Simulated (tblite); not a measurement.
Species: C₇H₈GeN₂.
Bonds: Ge1–N2, N2–N3 (aromatic), N3–C4 (aromatic), C4–C5 (aromatic), C5–C6 (aromatic), C6–C7 (aromatic), C7–C8 (aromatic), C8–C9 (aromatic), C9–C10 (aromatic), N2–C10 (aromatic), C5–C10 (aromatic). Hydrogens: H11, H12, H13 on Ge1; H14 on C4; H15 on C6; H16 on C7; H17 on C8; H18 on C9.

Computed with GFN2-xTB (tblite), gas phase: L-BFGS steps from a force-field or distance-geometry start until the largest atomic force falls under 0.01 eV/Å.

Geometry at step 1:
```
atom  x, y, z in Å
Ge1     2.9894   -0.2369    0.3491
N2      1.3462    0.5835    0.0001
N3      1.1996    1.8867   -0.3739
C4     -0.0584    2.1250   -0.5752
C5     -0.8419    0.9779   -0.3323
C6     -2.1847    0.6508   -0.3996
C7     -2.5578   -0.6284   -0.0969
C8     -1.5941   -1.6014    0.2753
C9     -0.2599   -1.2948    0.3354
C10     0.1251   -0.0103    0.0386
H11     3.3469   -1.1425   -0.8439
H12     2.8552   -1.0927    1.6276
H13     4.0555    0.8400    0.5544
H14    -0.4882    3.0757   -0.8850
H15    -2.8920    1.4310   -0.6838
H16    -3.6159   -0.9077   -0.1248
H17    -1.9286   -2.6171    0.5104
H18     0.4949   -2.0329    0.6129
```

Problem. What forces act on the atoms?

Solution. 
```csv
atom,Fx (eV/Å),Fy (eV/Å),Fz (eV/Å)
Ge1,0.246,0.130,0.041
N2,0.163,0.088,0.061
N3,0.886,-0.077,0.081
C4,-0.772,0.428,-0.138
C5,0.818,-0.680,0.184
C6,-0.474,0.496,-0.135
C7,-0.139,-0.781,0.273
C8,-0.803,-0.028,-0.111
C9,0.283,-0.857,0.287
C10,-0.538,0.957,-0.357
H11,-0.186,0.292,0.385
H12,-0.069,0.338,-0.493
H13,-0.498,-0.291,-0.134
H14,0.635,-0.237,0.137
H15,0.054,-0.356,0.085
H16,0.479,0.046,-0.003
H17,0.113,0.461,-0.109
H18,-0.200,0.073,-0.054
```

The largest, 1.15 eV/Å, acts on C10; the rms over all components is 0.410 eV/Å. The forces sum to zero within rounding, as they must for an isolated molecule in no field.

Problem. Give the force on C10 in Eh/bohr and in nN.

Solution. 1.154 eV/Å ÷ 51.422 = 0.02245 Eh/bohr, and 1.154 eV/Å × 1.602 = 1.85 nN.

Problem. How far is this geometry from the end of the optimisation?

Solution. 0.185 eV above it, and 0.134 Å rms away after alignment. The bonds farthest from their final lengths, with half the difference of the two atoms' forces along the bond (positive lengthens):

```json
{"bond": "Ge1–H13", "now (Å)": "1.529", "final (Å)": "1.481", "force along bond (eV/Å)": "-0.42"}
{"bond": "Ge1–H12", "now (Å)": "1.544", "final (Å)": "1.497", "force along bond (eV/Å)": "-0.26"}
{"bond": "Ge1–H11", "now (Å)": "1.540", "final (Å)": "1.498", "force along bond (eV/Å)": "-0.23"}
{"bond": "Ge1–N2", "now (Å)": "1.869", "final (Å)": "1.832", "force along bond (eV/Å)": "+0.03"}
{"bond": "C9–C10", "now (Å)": "1.373", "final (Å)": "1.392", "force along bond (eV/Å)": "+0.80"}
{"bond": "C5–C10", "now (Å)": "1.432", "final (Å)": "1.415", "force along bond (eV/Å)": "-1.09"}
```

The angle farthest from its final value is Ge1–N2–N3, 124.4° against 115.5°.

Of the 6 listed bonds off by 0.010 Å or more, this force points towards the final length in 5.
